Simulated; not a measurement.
Gas-phase electronic energies from the program, PBE0-D4/def2-TZVP geometries. CCSD(T)/CBS is the MP2 limit (def2-TZVPP, def2-QZVPP) plus CCSD(T) − MP2 in def2-TZVPP, frozen cores. This one scheme is used for every species. Functionals use def2-TZVPP. Each species was taken in one conformer, which may not be the lowest.

`C=C[Si](C)(N)O` + H₂ → `C=C[SiH](C)O` + NH₃  (hydrogenolysis of the Si–N bond)

**Question.** Is it downhill or uphill in electronic energy at CCSD(T)/CBS, and by how much? (An estimate is asked.)

**Answer.** Computed: Uphill: ΔE = +11.5 kcal/mol.

**Question.** What do these levels give: PBE-D4, r2SCAN-D4, ωB97M-V, PBE, PBE0, HF/def2-TZVPP, MP2/def2-TZVPP, SCS-MP2/def2-TZVPP, CCSD/def2-TZVPP, MP2/def2-QZVPP, MP2/CBS(def2), CCSD/CBS(def2)? (Best estimate.)

**Answer.** Computed: PBE-D4 10.7, r2SCAN-D4 12.1, ωB97M-V 11.7, PBE 9.0, PBE0 9.1, HF/def2-TZVPP 7.4, MP2/def2-TZVPP 12.5, SCS-MP2/def2-TZVPP 11.2, CCSD/def2-TZVPP 10.3, MP2/def2-QZVPP 12.8, MP2/CBS(def2) 13.0, CCSD/CBS(def2) 10.7 kcal/mol.

Largest T1 diagnostic among the species: 0.011.

In def2-TZVPP, CCSD(T) changes the Hartree–Fock value by +3.6 kcal/mol (the triples alone add +0.8 kcal/mol) and MP2 changes it by +5.1 kcal/mol. The D4 term adds +2.6 kcal/mol with B3LYP and +1.4 kcal/mol with PBE0; it sums over pairs of atoms, weighted by their polarisabilities, and B3LYP, whose exchange is more repulsive, gets the larger term.

B3LYP here is the variant with VWN-RPA as its local correlation; programs differ in this.

Wall times of runs on species here (2 to 15 atoms): B97M-V/def2-TZVPP single point (3 runs), 0.15 to 16 s each on 2 to 4 threads; MP2/def2-QZVPP single point (2 runs), 22 to 46 s each on 2 to 4 threads, plus one NVIDIA H100 GPU for one of the runs. The processor was AMD EPYC 7R13 (where recorded). Some hosts and some GPUs were shared, so the times are rough. The program was a development build.
